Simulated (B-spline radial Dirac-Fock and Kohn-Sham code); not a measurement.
**Relativistic shifts of the levels of Am⁷³⁺**

System: Am⁷³⁺, [Ar] 3d4.

Both columns are ΔSCF binding energies of the configuration average from a radial B-spline solver: non-relativistic Hartree-Fock with a point nucleus, and Dirac-Fock with a finite nucleus and the Coulomb interaction alone, averaged over the two j levels with weights 2j+1.

```tsv
shell	Hartree-Fock (eV)	Dirac-Fock (eV)	shift (eV)	shift (%)
1s	113756.4	131750.4	+17994.03	+15.82
2s	24545.6	29704.2	+5158.60	+21.02
2p	23970.0	25856.5	+1886.44	+7.87
3s	9799.2	11333.3	+1534.06	+15.65
3p	9540.3	10208.2	+667.93	+7.00
3d	9154.8	9245.7	+90.95	+0.99
```

Relativity binds 1s, 2s, 2p, 3s, 3p, 3d more strongly, among those listed most of all 2s in relative terms.

Values without a named source are computed, but for edge energies of neutral atoms, which are taken from tables.
